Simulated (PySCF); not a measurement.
## Excitation energy of Po by level of theory

Po [Xe] 4f14 5d10 6s2 6p4 (3P) → Po [Xe] 4f14 5d10 6s2 6p3 7s1 (5S), as a difference of total energies. Calculation: PySCF 2.14, in x2c-TZVPPall with one added diffuse shell each of s, p, d, f type (12s8p7d4f, 99 functions); scalar relativity by spin-free X2C-1e. Correlated levels: valence and next inner shell: [Kr] 4d10 4f14 frozen. The calculations carry no spin-orbit coupling.

| method | excitation energy (eV) |
| --- | --- |
| UHF | 4.553 |
| MP2 (valence and next inner shell) | 4.754 |
| SCS-MP2 (valence and next inner shell) | 4.926 |
| CCSD (valence and next inner shell) | 4.895 |
| CCSD(T) (valence and next inner shell) | 4.907 |

Question: How much does correlation contribute at CCSD(T) (valence and next inner shell)?

Answer: 4.907 − (4.553) = 0.354 eV, measured against UHF.

Spin-orbit coupling is strong in these open shells (close to jj coupling). The scalar numbers leave it out and a first-order estimate fails, so it can dominate the gap to the real levels.

The promoted electron is Rydberg-like, and one or two diffuse shells describe it only roughly, which tends to raise the upper state.
